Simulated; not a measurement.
Neutral americium, 95 electrons, occupied as [Xe] 4f14 5d10 5f7 6s1 6p6 7s2 7p1 (not the ground configuration). Method: Dirac Kohn-Sham, revPBE, spin-unpolarised, spherical densities, finite nucleus; open shells are shared between the two j in proportion to 2j + 1; Fermi nuclear charge, rms radius 5.9048 fm; computed with a radial shooting solver on a logarithmic mesh with Libxc functionals.

X-ray form factor f0, the Fourier transform of the density (f0(0) = 95):

| sin(theta)/lambda (1/angstrom) | f0 (electrons) |
|---|---|
| 0.05 | 93.087 |
| 0.1 | 89.036 |
| 0.15 | 84.558 |
| 0.2 | 80.042 |
| 0.25 | 75.574 |
| 0.3 | 71.276 |
| 0.4 | 63.591 |
| 0.5 | 57.214 |
| 0.6 | 51.874 |
| 0.8 | 43.363 |
| 1 | 36.928 |
| 1.25 | 30.724 |
| 1.5 | 25.741 |
| 2 | 18.655 |

Cost: the run behind this took 0.21 s of wall time on one thread (processor not recorded).
